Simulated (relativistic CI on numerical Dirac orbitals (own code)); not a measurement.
Method of calculation: Dirac-Coulomb-Breit CI, orbitals from a KLI potential per configuration, model QED, unscaled Slater integrals (own radial code, finite nucleus).

The strongest absorption lines from the ground level of an ion, among the configurations computed and to levels below about 504 eV (vacuum wavelength in Å, gf): 26.314 (0.19), 26.437 (0.41), 26.635 (0.18), 26.697 (4), 26.767 (0.08), 26.835 (0.12), 27.350 (0.91), 27.405 (1.8).

Question: Which ion is it?
A. Mt LXIV
B. Mt LX
C. Rf LVII
D. Mt LXII

Answer: D. Mt LXII has 48 electrons and the ground level 4s2 4p6 4d10 4f2 3H_4; the strongest line goes to 4s2 4p6 4d9 4f3 3I°_5. The pattern of lines fixes the number of electrons, and along that sequence the line energies rise steadily with the charge (about as its square where n changes within one kind of shell, about linearly where n is kept but much faster in heavy ions where fine structure, which grows about as Z⁴, sets the gap, and irregularly where shells cross), which fixes Z. Configurations outside the model, such as inner-shell arrays, can give stronger lines. At this charge energies of transitions that change n are usually good to better than 1 %, and those within a shell (Δn = 0) to a few per cent.

LS names give the leading component of a level, which can be under half, so a name can repeat, a term be missing and a line seem to break the LS rules.

Time and hardware: the run behind this took 1.9 s of wall time on one thread (processor not recorded).
